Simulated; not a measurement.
Isolated molecules relaxed with PBE0-D4/def2-TZVP; ΔE leaves out vibrations. CCSD(T)/CBS is the MP2 limit (def2-TZVPP, def2-QZVPP) plus CCSD(T) − MP2 in def2-TZVPP, frozen cores. DFT in def2-TZVPP. B3LYP here is the variant with VWN-RPA as its local correlation; programs differ in this. HSE06 is defined as in plane-wave codes.

Reaction (isomerisation): `C#CC(F)[SiH3]` → `CC1=C[SiH]1F`

`C#CC(F)[SiH3]`:

Cartesian coordinates in Å:
```
C -0.246 -2.144 -0.984
C 0.273 -1.174 -0.503
C 0.829 0.029 0.073
F 1.537 -0.254 1.242
Si -0.556 1.284 0.483
H -0.693 -3.011 -1.411
H 1.537 0.482 -0.632
H -1.509 0.653 1.426
H 0.064 2.487 1.092
H -1.235 1.647 -0.786
```

`CC1=C[SiH]1F`:

Z-matrix (Å, degrees):
```
C
C 1 1.478
H 1 1.093 2 110.5
H 1 1.093 2 110.1 3 117.4
H 1 1.093 2 112.0 3 -121.6
C 2 1.350 1 135.9 3 123.9
Si 2 1.788 1 156.9 3 -59.6
H 6 1.085 2 133.4 1 -0.1
F 7 1.598 2 122.5 1 -72.2
H 7 1.474 2 126.1 1 75.6
```

| level | ΔE (kcal/mol) | difference from CCSD(T)/CBS |
| --- | --- | --- |
| B97M-V | -67.1 | -4.7 |
| BHLYP-D4 | -62.1 | 0.3 |
| CAM-B3LYP-D4 | -60.9 | 1.5 |
| PBE-QIDH | -66.1 | -3.7 |
| BLYP | -56.4 | 6.0 |
| r2SCAN | -64.8 | -2.4 |
| PBE0 | -65.0 | -2.6 |
| B3LYP | -59.5 | 2.9 |
| r2SCAN0 | -66.8 | -4.4 |
| HSE06 | -64.9 | -2.5 |
| BHLYP | -62.0 | 0.4 |
| CAM-B3LYP | -60.8 | 1.6 |
| HF/def2-SVP | -54.3 | 8.1 |
| CCSD(T)/def2-TZVPP | -60.8 | 1.6 |
| MP2/def2-QZVPP | -64.7 | -2.3 |
| CCSD/CBS(def2) | -62.5 | -0.1 |
| CCSD(T)/CBS | -62.4 | 0 |

Largest T1 diagnostic among the species: 0.013.

From r2SCAN to r2SCAN0 (25 % exact exchange), in def2-TZVPP and without D4, ΔE moves by −2.0 kcal/mol. At CCSD(T), def2-SVP lies +6.9 kcal/mol from the extrapolated value and def2-TZVPP +1.6 kcal/mol. In def2-TZVPP, CCSD(T) changes the Hartree–Fock value by −1.7 kcal/mol (the triples alone add +0.1 kcal/mol) and MP2 changes it by −4.5 kcal/mol.

CCSD(T)/CBS has its own doubt, a few kJ/mol and more with outer-core shells, so smaller differences from it don't rank the levels.

Wall times of runs on species here (10 atoms): PBE0-D4/def2-TZVPP single point (2 runs), 1.8 to 2.4 s each; CAM-B3LYP-D4/def2-TZVPP single point (2 runs), 2.4 to 2.7 s each; B3LYP-D4/def2-TZVPP single point (2 runs), 3.3 to 3.8 s each; B97M-V/def2-TZVPP single point (2 runs), 4.5 to 7.5 s each; PBE0-D4/def2-TZVP relaxation (2 runs), 16 to 26 s each; PBE0-D4/def2-TZVP vibrational analysis (2 runs), 86 s to 1.9 min each. They ran on 4 threads of Arm Neoverse V1 or Intel Xeon Platinum 8488C. The hosts were shared, and the program was a development build.
